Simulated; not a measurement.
C₁₁H₁₁Cl₂NRu⁺, that is Ru(C6H6)Cl2(py) with one electron fewer. Charge 1, multiplicity 2. Geometry PBE-D4/def2-SVP, that of the neutral singlet; atoms count from 1.

Cartesian coordinates in Å:
```
Ru 0.341 -1.161 -0.022
C 0.545 -0.128 -1.905
C 1.868 -0.390 -1.410
C 2.190 -1.721 -1.004
C 1.253 -2.795 -1.162
C -0.049 -2.504 -1.678
C -0.406 -1.182 -2.095
H 0.238 0.913 -2.095
H 2.576 0.434 -1.236
H 3.135 -1.906 -0.472
H 1.483 -3.794 -0.769
H -0.820 -3.288 -1.663
H -1.427 -0.962 -2.438
Cl 1.556 -1.309 2.025
Cl -1.502 -2.207 1.068
N -0.430 0.617 0.800
C -1.752 0.891 0.719
C -2.281 2.105 1.171
C -1.422 3.059 1.733
C -0.057 2.756 1.833
C 0.405 1.522 1.361
H -2.378 0.081 0.315
H -3.363 2.284 1.087
H -1.812 4.021 2.098
H 0.657 3.461 2.282
H 1.453 1.202 1.457
```

In the def2 sets Ru takes a core potential; there is no spin–orbit coupling. Single mean-field runs in def2-TZVP are fitted with def2-universal-jkfit.

Estimate the Mulliken populations from the PBE0/def2-TZVP orbitals of the program.


| atom | charge (e) | spin (α − β) | d electrons |
| --- | --- | --- | --- |
| Ru1 | 0.26 | 0.60 | 6.51 |
| C2 | -0.09 | -0.03 | – |
| C3 | -0.10 | 0.03 | – |
| C4 | -0.08 | -0.03 | – |
| C5 | -0.05 | 0.07 | – |
| C6 | -0.08 | -0.03 | – |
| C7 | -0.09 | 0.04 | – |
| H8 | 0.17 | 0.00 | – |
| H9 | 0.18 | 0.00 | – |
| H10 | 0.19 | 0.00 | – |
| H11 | 0.19 | 0.00 | – |
| H12 | 0.19 | 0.00 | – |
| H13 | 0.19 | 0.00 | – |
| Cl14 | -0.21 | 0.17 | – |
| Cl15 | -0.21 | 0.17 | – |
| N16 | -0.02 | 0.01 | – |
| C17 | -0.03 | 0.00 | – |
| C18 | -0.10 | 0.00 | – |
| C19 | -0.09 | 0.00 | – |
| C20 | -0.10 | 0.00 | – |
| C21 | -0.03 | 0.00 | – |
| H22 | 0.18 | 0.00 | – |
| H23 | 0.17 | 0.00 | – |
| H24 | 0.18 | 0.00 | – |
| H25 | 0.17 | 0.00 | – |
| H26 | 0.18 | 0.00 | – |
Mulliken values depend strongly on the basis.

Where does the spin sit?

Summed by element: Ru 0.60, C 0.03, H 0.01, Cl 0.35, N 0.01, of 1 unpaired in all. Largest on single atoms: Ru1 0.60, Cl14 0.17, Cl15 0.17.

And the Mayer bond orders between heavy atoms (over 0.3)?

Ru1–C2 0.48 (2.16 Å); Ru1–C3 0.42 (2.20 Å); Ru1–C4 0.46 (2.17 Å); Ru1–C5 0.38 (2.19 Å); Ru1–C6 0.47 (2.17 Å); Ru1–C7 0.41 (2.20 Å); Ru1–Cl14 1.07 (2.38 Å); Ru1–Cl15 1.07 (2.38 Å); Ru1–N16 0.59 (2.10 Å); C2–C3 1.20 (1.44 Å); C2–C7 1.23 (1.43 Å); C3–C4 1.21 (1.43 Å); C4–C5 1.23 (1.43 Å); C5–C6 1.24 (1.43 Å); C6–C7 1.19 (1.43 Å); N16–C17 1.31 (1.35 Å); N16–C21 1.31 (1.35 Å); C17–C18 1.47 (1.40 Å); C18–C19 1.44 (1.40 Å); C19–C20 1.44 (1.40 Å); C20–C21 1.46 (1.40 Å).
